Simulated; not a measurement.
Initial-state core-level shifts of the actinium ion Ac+ when its valence configuration changes from [Rn] 7s2. Method: Dirac Kohn-Sham, PBE, spin-unpolarised, spherical densities, finite nucleus; open shells fill j = l - 1/2 first; Fermi nuclear charge, rms radius 5.6697 fm; computed with a radial shooting solver on a logarithmic mesh with Libxc functionals. Shifts are changes of the shell-averaged eigenvalues in eV (positive: less bound); the change of the density at the nucleus, which sets a Mossbauer isomer shift, is in e/bohr^3, on a base of 4.846e+06.

\begin{tabular}{lrrrrr}
valence & 1s & 4s & 5s & 6s & density at nucleus \\ \hline
7p2 & -1.875 & -1.889 & -1.877 & -1.815 & -252.2 \\
7s1 7p1 & -0.951 & -0.958 & -0.951 & -0.922 & -123.9 \\
5f1 7s1 & +4.353 & +4.809 & +4.801 & +3.489 & -220.7 \\
5f0.5 7s1.5 & +2.432 & +2.684 & +2.672 & +1.916 & -120.3 \\
6d0.5 7s1.5 & +0.731 & +0.756 & +0.748 & +0.717 & -82.2 \\
7s1.5 7p0.5 & -0.479 & -0.482 & -0.479 & -0.465 & -61.3 \\
5f2 & +6.262 & +6.982 & +7.003 & +5.093 & -373.4 \\
6d1 7s1 & +1.434 & +1.483 & +1.469 & +1.414 & -160.2 \\
\end{tabular}

Cost: 9 timed runs behind this needed 0.19 to 0.28 s of wall time each (median 0.21 s), on one thread (processor not recorded).
